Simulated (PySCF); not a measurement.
Compound: 1,1,2,2-tetrabromoethane, C2H2Br4.
SMILES: `BrC(C(Br)Br)Br`

Torsions of this conformer, `[Br:1][CH:2]([Br:3])[CH:4]([Br:5])[Br:6]`: Br1–C2–C4–Br5 180°.

The closed-shell ground state was solved at several levels (PySCF, density fitting, gas phase). The structure is a single PBE0-D3(BJ)/def2-TZVP conformer in the gas phase; no vibrational or solvent corrections. Relativistic effects, spin–orbit coupling among them, are left out although an element past zinc is present. The dipole stays under 0.02 D at every level.

| level | basis functions | total energy (Eh) | HOMO (eV) | LUMO (eV) | gap (eV) |
| --- | --- | --- | --- | --- | --- |
| PBE0/aug-cc-pVTZ | 374 | -10372.9599 | -7.78 | -1.47 | 6.31 |
| CAM-B3LYP/aug-cc-pVTZ | 374 | -10374.6945 | -9.06 | -0.40 | 8.66 |
| PBE0/pcSseg-2 | 352 | -10372.9541 | -7.79 | -1.39 | 6.40 |

**Question.** Estimate the row for wB97X-D/aug-cc-pVTZ, a basis of 374 functions; the other rows only guide the guess.

**Answer.** Total energy -10374.4486 Eh, HOMO -9.57 eV, LUMO 0.30 eV, gap 9.87 eV.

**Question.** Over all these levels, which gives the widest orbital gap and which the narrowest?

**Answer.** wB97X-D/aug-cc-pVTZ (range-separated hybrid) has the widest, 9.87 eV, and PBE0/aug-cc-pVTZ (global hybrid, 25 % exact exchange) the narrowest, 6.31 eV. The two share the basis. From the narrowest to the widest the HOMO moves by -1.79 eV and the LUMO by +1.77 eV.

The pairwise dispersion term of wB97X-D wasn't added to the energies; at a given geometry it leaves orbitals and properties as they are.

Wall time of the runs with 8 atoms in the input: PBE0/pcSseg-2 NMR shielding, 2 min; TDDFT PBE0/aug-cc-pVTZ, 3.3 min; TDDFT CAM-B3LYP/aug-cc-pVTZ, 3.3 min; TDDFT wB97X-D/aug-cc-pVTZ, 15 min. They ran on one thread of Arm Neoverse V1. Each time covers all that its run computed. The hosts were shared with other jobs.
